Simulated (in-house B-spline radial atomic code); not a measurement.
Ionisation energies along the 31-electron series, configuration [Ar] 3d10 4s2 4p1, as differences of self-consistent energies. NIST's values go from ground level to ground level; the uncertainty of those that are theory runs from under 0.1 % in few-electron ions to several per cent in heavy many-electron ones. Computed with an all-electron radial atomic-structure program (B-spline basis): non-relativistic Hartree-Fock, average of the configuration, point nuclei.

For ions that NIST doesn't list, the configuration is carried over from the isoelectronic series.

This level leaves out relativity, spin-orbit splitting included, which matters for heavy ions.

| ion | configuration after | ionisation energy (eV) | IE/(q+1)² (eV) | -ε less Coulomb ΔSCF (eV) | tabulated value (eV) | tabulated kind | computed minus tabulated (eV) |
| --- | --- | --- | --- | --- | --- | --- | --- |
| Mt78+ | [Ar] 3d10 4s2 | 6115.3 | 0.97985 | 0.31525 | 7150 | tabulated theory | -1035 |
| Ds79+ | [Ar] 3d10 4s2 | ? | ? | ? | ? | tabulated theory | ? |
| Rg80+ | [Ar] 3d10 4s2 | ? | ? | ? | - | - | - |
| Cn81+ | [Ar] 3d10 4s2 | 6558.0 | 0.97531 | 0.31674 | - | - | - |
| Fl83+ | [Ar] 3d10 4s2 | 6861.7 | 0.97246 | 0.31769 | - | - | - |
| Mc84+ | [Ar] 3d10 4s2 | 7016.1 | 0.97108 | 0.31815 | - | - | - |
| Lv85+ | [Ar] 3d10 4s2 | 7172.2 | 0.96974 | 0.3186 | - | - | - |
| Ts86+ | [Ar] 3d10 4s2 | 7330.0 | 0.96842 | 0.31905 | - | - | - |
| Og87+ | [Ar] 3d10 4s2 | 7489.5 | 0.96713 | 0.31948 | - | - | - |

Task: Fill in the row of Ds79+.

Result: ionisation energy (eV): 6261.1; IE/(q+1)² (eV): 0.9783; -ε less Coulomb ΔSCF (eV): 0.31576; tabulated value (eV): 7350; computed minus tabulated (eV): -1089.

Task: Fill in the row of Rg80+.

Result: ionisation energy (eV): 6408.7; IE/(q+1)² (eV): 0.97679; -ε less Coulomb ΔSCF (eV): 0.31625.

Timing: 18 timed runs behind this took 0.03 to 0.11 s of wall time each (median 0.06 s), on one thread (processor not recorded).
